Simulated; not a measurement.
**Nudged elastic band run: F₃H₄NSi**

The input (input.yaml):

```yaml
crystal:
  periodic: [false, false, false]
  atoms:
    - { symbol: Si, position_ang: [-0.866749, -0.975726, -0.350395] }
    - { symbol: H, position_ang: [0.410069, -1.688301, -0.294402] }
    - { symbol: F, position_ang: [-2.038838, -1.990634, -0.758571] }
    - { symbol: F, position_ang: [-1.263817, -0.33903, 1.06975] }
    - { symbol: F, position_ang: [-0.852757, 0.198567, -1.446185] }
    - { symbol: H, position_ang: [1.857902, 0.553348, 0.4536] }
    - { symbol: "N", position_ang: [1.31327, 1.41274, 0.515089] }
    - { symbol: H, position_ang: [0.573299, 1.26375, 1.199762] }
    - { symbol: H, position_ang: [0.867723, 1.565287, -0.388648] }
magnetization:
  spin_polarized: true
basis:
  gaussian: { orbitals: def2-SVP }
hamiltonian:
  xc: b3lyp
  dispersion: d4
neb:
  order_check: false
  images: 5
  f_tol: 0.5
  max_iterations: 60
  final_atoms:
    - { symbol: Si, position_ang: [-1.22668608, 0.03000804, -0.29440046] }
    - { symbol: H, position_ang: [2.70864101, -1.41801781, 0.93117591] }
    - { symbol: F, position_ang: [-1.09600134, -1.1870515, -1.32887051] }
    - { symbol: F, position_ang: [-1.72934855, -0.50237683, 1.13157172] }
    - { symbol: F, position_ang: [-2.41558566, 0.94973634, -0.86530574] }
    - { symbol: H, position_ang: [2.11837549, -0.99367965, 0.7008482] }
    - { symbol: "N", position_ang: [0.26586137, 0.79455379, -0.10842265] }
    - { symbol: H, position_ang: [0.49474477, 1.32852218, 0.72262318] }
    - { symbol: H, position_ang: [0.880101, 0.99830643, -0.88921965] }
  initial_path:
    images:
      - { positions_ang: [[-0.866749, -0.975726, -0.350395], [0.410069, -1.688301, -0.294402], [-2.038838, -1.990634, -0.758571], [-1.263817, -0.33903, 1.06975], [-0.852757, 0.198567, -1.446185], [1.857902, 0.553348, 0.4536], [1.31327, 1.41274, 0.515089], [0.573299, 1.26375, 1.199762], [0.867723, 1.565287, -0.388648]] }
      - { positions_ang: [[-0.83237631, -0.80488307, -0.28077379], [0.54519039, -1.53653039, -0.02509245], [-1.63200256, -1.82254084, -0.95663829], [-1.36334543, -0.50816645, 1.1043682], [-1.15706525, 0.34601008, -1.20415175], [1.66622518, 0.24687863, 0.46088392], [1.16816114, 1.22761696, 0.37102181], [0.624685, 1.37975689, 1.04776697], [0.98062984, 1.47185918, -0.51738461]] }
      - { positions_ang: [[-0.79800362, -0.63404014, -0.21115259], [0.68031178, -1.38475977, 0.2442171], [-1.22516712, -1.65444769, -1.15470557], [-1.46287386, -0.67730291, 1.1389864], [-1.46137349, 0.49345317, -0.96211851], [1.47454835, -0.05959074, 0.46816784], [1.02305229, 1.04249392, 0.22695462], [0.67607099, 1.49576378, 0.89577194], [1.09353668, 1.37843137, -0.64612123]] }
      - { positions_ang: [[-0.76363093, -0.46319722, -0.14153138], [0.81543318, -1.23298916, 0.51352665], [-0.81833167, -1.48635453, -1.35277286], [-1.56240229, -0.84643936, 1.1736046], [-1.76568174, 0.64089625, -0.72008526], [1.28287153, -0.3660601, 0.47545176], [0.87794343, 0.85737089, 0.08288744], [0.72745699, 1.61177067, 0.7437769], [1.20644352, 1.28500355, -0.77485784]] }
      - { positions_ang: [[-0.91798264, -0.29879546, -0.19248774], [1.44650245, -1.29466537, 0.65274307], [-0.91088823, -1.38658685, -1.34480541], [-1.61805105, -0.73175185, 1.15959364], [-1.98231638, 0.74384295, -0.76849209], [1.56137285, -0.57526662, 0.5505839], [0.67391607, 0.83643186, 0.01911741], [0.64988625, 1.51735451, 0.73672566], [1.09766268, 1.18943785, -0.81297845]] }
      - { positions_ang: [[-1.07233436, -0.13439371, -0.2434441], [2.07757173, -1.35634159, 0.79195949], [-1.00344478, -1.28681918, -1.33683796], [-1.6736998, -0.61706434, 1.14558268], [-2.19895102, 0.84678965, -0.81689892], [1.83987417, -0.78447313, 0.62571605], [0.46988872, 0.81549282, -0.04465262], [0.57231551, 1.42293834, 0.72967442], [0.98888184, 1.09387214, -0.85109905]] }
      - { positions_ang: [[-1.22668608, 0.03000804, -0.29440046], [2.70864101, -1.41801781, 0.93117591], [-1.09600134, -1.1870515, -1.32887051], [-1.72934855, -0.50237683, 1.13157172], [-2.41558566, 0.94973634, -0.86530574], [2.11837549, -0.99367965, 0.7008482], [0.26586137, 0.79455379, -0.10842265], [0.49474477, 1.32852218, 0.72262318], [0.880101, 0.99830643, -0.88921965]] }
```

Launched with:

```bash
$ dft run input.yaml --threads 2 --pin off --max-ram 3072MiB --backend cpu --events-out ev --progress --plain --runs-dir out
```

Output, in part (warnings, iteration lines, the closing report on the highest movable image, with atoms numbered from 0):

```
NEB end point (image 0): max|allowed force component| = 1.440e-2 eV/Å (the criterion of neb.relax_end_points is 1.000e-1)
NEB end point (image 6): max|allowed force component| = 1.878e-2 eV/Å (the criterion of neb.relax_end_points is 1.000e-1)
NEB iter   1: max|band force component| = 1.117e1 eV/Å  barrier→ = 3.7454 eV  barrier← = 4.1498 eV  Δτ_max = 0.2000 Å  (189 SCF iters)
NEB iter   2: max|band force component| = 4.158e0 eV/Å  barrier→ = 1.8133 eV  barrier← = 2.2177 eV  Δτ_max = 0.2000 Å  (143 SCF iters)
NEB iter   3: max|band force component| = 3.747e0 eV/Å  barrier→ = 1.9152 eV  barrier← = 2.3196 eV  Δτ_max = 0.0998 Å  (139 SCF iters)
NEB iter   4: max|band force component| = 1.466e0 eV/Å  barrier→ = 1.6724 eV  barrier← = 2.0768 eV  Δτ_max = 0.1457 Å  (141 SCF iters)
NEB iter   5: max|band force component| = 1.013e0 eV/Å  barrier→ = 1.6414 eV  barrier← = 2.0458 eV  Δτ_max = 0.1647 Å  (133 SCF iters)
NEB iter   6: max|band force component| = 4.235e-1 eV/Å  barrier→ = 1.6381 eV  barrier← = 2.0425 eV  CI = image 3  Δτ_max = 0.0000 Å  (268 SCF iters)
Total energy: -17577.30124606 eV, -645.9539064702 hartree
Atom 0 at    -0.633423    -0.411474    -0.129679 Å, force     0.193388    -0.173290     0.045168 eV/Å
Atom 1 at     0.713863    -1.331514     0.421125 Å, force    -0.084756    -0.202845     0.120764 eV/Å
Atom 2 at    -0.735145    -1.516160    -1.306771 Å, force     0.014267     0.073175    -0.137520 eV/Å
Atom 3 at    -1.397912    -0.711241     1.258026 Å, force     0.012473     0.093141     0.072355 eV/Å
Atom 4 at    -1.654116     0.675793    -0.780081 Å, force    -0.184834     0.090382    -0.067343 eV/Å
Atom 5 at     1.167506    -0.341457     0.419418 Å, force    -0.003091     0.560522    -0.199560 eV/Å
Atom 6 at     0.778140     0.821352     0.078757 Å, force     0.032648    -0.396439     0.204596 eV/Å
Atom 7 at     0.621621     1.532678     0.800266 Å, force    -0.009293    -0.004661    -0.001440 eV/Å
Atom 8 at     1.139568     1.282024    -0.761060 Å, force     0.029197    -0.039985    -0.037019 eV/Å
Dipole moment:     0.741469     0.624900     0.096668 e Å
```

It converged. The threshold of 0.5 eV/Å is loose, so the images may lie well off the minimum-energy path. Neighbouring images differ by up to 1.7 eV, so the band resolves the path poorly. The order of the stationary point at the top wasn't checked. The orbitals were unrestricted but ended closed-shell.

Final band (atoms are numbered from 1 in the order of the input):

```
image  path coordinate (Å)  energy (eV)  Si1–H2 (Å)  H6–N7 (Å)  Si1–N7 (Å)
    0                 0.00         0.00        1.46       1.02        3.35
    1                 1.11         0.11        1.46       1.02        3.12
    2                 2.22         0.18        1.50       1.02        2.09
    3                 3.33         1.64        1.72       1.27        1.89
    4                 4.44        -0.11        2.62       2.13        1.69
    5                 5.55        -0.39        3.70       2.64        1.69
    6                 6.66        -0.40        4.37       2.70        1.69
```

Run time: 83 s on 2 threads of Intel(R) Xeon(R) Platinum 8375C CPU @ 2.90GHz (Ice Lake), with other jobs on the host, peak memory 0.29 GiB.
